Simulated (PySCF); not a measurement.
Isomers of C9H10, one GFN2-xTB conformer each. Single-point energies are computed at PBE0/pcSseg-1 (PySCF, gas phase, no added dispersion term), electronic only.

Task: Rank them by PBE0/pcSseg-1 energy, lowest first (kJ/mol).
A. `[cH:1]1[cH:2][cH:3][c:4]2[c:5]([cH:6]1)[CH2:7][CH2:8][CH2:9]2` with C4–C5–C7–C8 -16°, C5–C7–C8–C9 26°, C7–C8–C9–C4 -26°, C3–C4–C9–C8 -164°
B. `[CH2:1]=[CH:2][CH2:3][c:4]1[cH:5][cH:6][cH:7][cH:8][cH:9]1` with C1–C2–C3–C4 -117°, C2–C3–C4–C5 81°
C. `[CH2:1]=[CH:2]/[CH:3]=[CH:4]/[C:5](=[CH2:6])[C:7]#[C:8][CH3:9]` with C1–C2–C3–C4 180°, C3–C4–C5–C6 180°
D. `[CH3:1][C:2]#[C:3][C@@H:4]1[CH:5]=[C:6]1[CH:7]1[CH2:8][CH2:9]1` with C5–C6–C7–C8 -34°
E. `[CH2:1]=[C:2]([CH3:3])[c:4]1[cH:5][cH:6][cH:7][cH:8][cH:9]1` with C1–C2–C4–C5 -144°

Result: A (0.0), E (79.1), B (96.1), C (351.5), D (506.8).

As drawn, the lowest has an aromatic ring, which the highest lacks; the highest has a three-membered ring, a C≡C bond and a C=C bond outside aromatic rings, which the lowest lacks. GFN2-xTB itself gives, in the same order: 0.0, 115.3, 133.9, 374.5, 463.6. Both levels put the same isomer lowest; measured from each level's own lowest isomer, the values differ by up to 43.2 kJ/mol (CC#C[C@@H]1C=C1C1CC1: 463.6 against 506.8).

Task: Which frontier levels, dipoles and rotational constants go with these structures?

Result: 
```csv
SMILES,"HOMO (eV, PBE0/pcSseg-1)",LUMO (eV),dipole (D),"A, B, C (MHz)"
c1ccc2c(c1)CCC2,-6.74,-0.14,0.61,"3581, 1521, 1097"
C=C(C)c1ccccc1,-6.64,-0.72,0.35,"3622, 1211, 955.1"
C=CCc1ccccc1,-7.01,-0.27,0.11,"3950, 1022, 890.1"
C=C/C=C/C(=C)C#CC,-6.18,-1.47,0.82,"2072, 890.8, 625.5"
CC#C[C@@H]1C=C1C1CC1,-6.54,0.16,1.43,"3898, 726.4, 658.2"
```

Cost: 5 timed runs behind this (PBE0/pcSseg-1 NMR shielding; inputs of 19 atoms) needed 32 to 64 s of wall time each (median 56 s), on one thread of Arm Neoverse N1 (where recorded). Some hosts were shared with other jobs.
